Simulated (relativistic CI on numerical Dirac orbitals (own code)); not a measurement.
Rf3+: computed level list

Calculated at this level of theory: Dirac-Coulomb-Breit CI, orbitals from a KLI potential per configuration, QED by a radiative potential, valence Slater integrals scaled by 0.85, P86 correlation energy added to each configuration (own radial code, finite nucleus).

Configuration list (outside the closed core [Rn]): 5f¹⁴7s, 5f¹⁴6d, 5f¹⁴7p, 5f¹⁴7d, 5f¹⁴7f, 5f¹⁴8s, 5f¹⁴6f, 5f¹⁴8p, 5f¹³7s6d, 5f¹³7s², 5f¹⁴9s, 5f¹⁴8d, 5f¹⁴9p, 5f¹⁴5g, 5f¹⁴10s, 5f¹⁴9d, 5f¹³7s5g, 5f¹³7s7p, 5f¹³7s7d, 5f¹³7s6f. Double excitations out of closed p, d and f shells are left out; levels of such configurations are missing from the list, as are those of other unlisted configurations, and high levels can miss mixing partners.

The lowest level is 5f¹⁴7s ²S1/2, with 100 % of that term; Hund's rules for 5f¹⁴7s give ²S with J = 1/2, in agreement.

```csv
No.,Configuration,Term,J,E (cm⁻¹),%,Landé g
1,5f¹⁴7s,²S,1/2,0.0,100,2.002
2,5f¹⁴6d,²D,3/2,129.3,100,0.799
3,5f¹⁴6d,²D,5/2,7599.3,100,1.200
4,5f¹⁴7p,²P°,1/2,49419.1,99,0.666
5,5f¹⁴7p,²P°,3/2,71673.3,99,1.334
6,5f¹⁴8s,²S,1/2,121891.3,100,2.002
7,5f¹⁴7d,²D,3/2,128152.5,100,0.799
8,5f¹⁴7d,²D,5/2,130774.3,100,1.200
9,5f¹³7s6d,⁴P°,5/2,131059.3,83,1.555
10,5f¹³7s6d,²P°,3/2,135455.9,44,1.348
11,5f¹³7s6d,²H°,9/2,136337.2,60,0.941
12,5f¹³7s6d,⁴H°,11/2,137731.9,61,1.126
13,5f¹³7s6d,⁴D°,7/2,139455.0,41,1.278
14,5f¹⁴6f,²F°,5/2,139818.0,99,0.858
15,5f¹⁴6f,²F°,7/2,140007.8,85,1.164
16,5f¹⁴8p,²P°,1/2,140540.4,96,0.672
17,5f¹³7s6d,⁴F°,5/2,141215.6,31,1.085
18,5f¹³7s6d,⁴F°,9/2,142368.1,48,1.224
19,5f¹³7s6d,²G°,7/2,142895.2,41,0.992
20,5f¹³7s6d,⁴H°,13/2,143344.2,100,1.230
21,5f¹³7s6d,²D°,3/2,146098.7,60,0.999
22,5f¹³7s6d,²F°,5/2,147958.0,37,1.097
23,5f¹³7s6d,²P°,1/2,148600.1,41,1.160
24,5f¹⁴8p,²P°,3/2,148888.3,77,1.308
25,5f¹³7s6d,⁴F°,9/2,149578.4,42,1.198
26,5f¹³7s6d,⁴G°,11/2,149676.3,64,1.208
27,5f¹³7s6d,²F°,7/2,149705.5,31,1.166
28,5f¹³7s6d,²P°,3/2,151617.3,37,1.386
29,5f¹³7s6d,²H°,11/2,152690.5,74,1.130
30,5f¹³7s²,²F°,7/2,153904.7,64,1.136
31,5f¹³7s6d,²D°,5/2,155867.2,74,1.120
32,5f¹³7s6d,⁴H°,7/2,158530.1,77,0.746
33,5f¹³7s6d,²G°,9/2,159011.1,79,1.089
34,5f¹³7s6d,²F°,7/2,159718.5,47,1.084
35,5f¹³7s6d,⁴H°,9/2,161271.4,50,0.977
36,5f¹³7s6d,⁴F°,3/2,162583.7,56,0.644
37,5f¹³7s6d,²D°,5/2,162673.4,48,1.134
38,5f¹³7s6d,⁴P°,1/2,163400.9,66,1.935
39,5f¹³7s6d,⁴G°,5/2,166497.6,72,0.684
40,5f¹³7s6d,²F°,7/2,167630.7,41,1.051
41,5f¹³7s6d,⁴D°,1/2,168261.2,66,0.222
42,5f¹³7s6d,⁴D°,3/2,168355.5,58,1.073
43,5f¹³7s6d,²H°,11/2,168808.5,58,1.121
44,5f¹³7s6d,⁴F°,5/2,170897.1,40,1.105
45,5f¹⁴9s,²S,1/2,171259.6,100,2.002
46,5f¹³7s6d,⁴F°,7/2,173088.2,34,1.122
47,5f¹³7s6d,²G°,9/2,173506.7,36,1.109
48,5f¹³7s6d,²P°,3/2,174919.5,69,1.249
49,5f¹⁴8d,²D,3/2,175227.5,100,0.799
50,5f¹⁴8d,²D,5/2,176508.2,100,1.200
51,5f¹³7s6d,²H°,9/2,176857.0,69,0.972
52,5f¹³7s²,²F°,5/2,177256.3,60,0.873
53,5f¹³7s6d,²P°,1/2,178099.3,52,0.666
54,5f¹³7s6d,²D°,3/2,178313.3,67,0.920
55,5f¹⁴7f,²F°,5/2,180359.4,96,0.857
56,5f¹⁴7f,²F°,7/2,180421.2,100,1.142
57,5f¹⁴5g,²G,9/2,181593.2,100,1.111
58,5f¹⁴5g,²G,7/2,181608.6,100,0.889
59,5f¹³7s6d,²G°,7/2,182430.9,84,0.919
60,5f¹³7s6d,²F°,5/2,182596.6,52,0.878
61,5f¹⁴9p,²P°,1/2,183556.1,53,0.668
62,5f¹⁴9p,²P°,3/2,186286.6,92,1.332
63,5f¹³7s7p,⁴D,7/2,195784.3,33,1.184
64,5f¹⁴10s,²S,1/2,196887.5,100,2.002
65,5f¹⁴9d,²D,3/2,199293.0,100,0.800
66,5f¹⁴9d,²D,5/2,200014.0,100,1.200
67,5f¹³7s7p,²G,7/2,201057.3,38,1.130
68,5f¹³7s7p,⁴G,9/2,201645.7,44,1.201
69,5f¹³7s7p,²F,5/2,202290.1,29,1.084
70,5f¹³7s7p,⁴G,5/2,219235.1,55,0.791
```

Energies count from the lowest computed level; ° marks odd parity.

The mean weight of the leading LS term, summed over parents, in these 70 levels is 69 %, and that of the leading jj configuration (from the same eigenvectors) 88 %, so jj coupling describes them better and the LS labels are nominal.

Correlation outside the listed configurations is missing or only estimated: errors of thousands of cm⁻¹ between configurations and terms are usual at this charge. Rates and lifetimes follow the computed energies and can be off by large factors. The fine structure of a lone outer electron comes out too small, for d and f at times inverted, and misplaced configurations move strength between like terms.

LS names give the leading component of a level, which can be under half, so a name can repeat, a term be missing and a line seem to break the LS rules.

Cost: the run behind this needed 2.7 s of wall time on one thread of Arm Neoverse V2. The host was shared, so the time is rough.
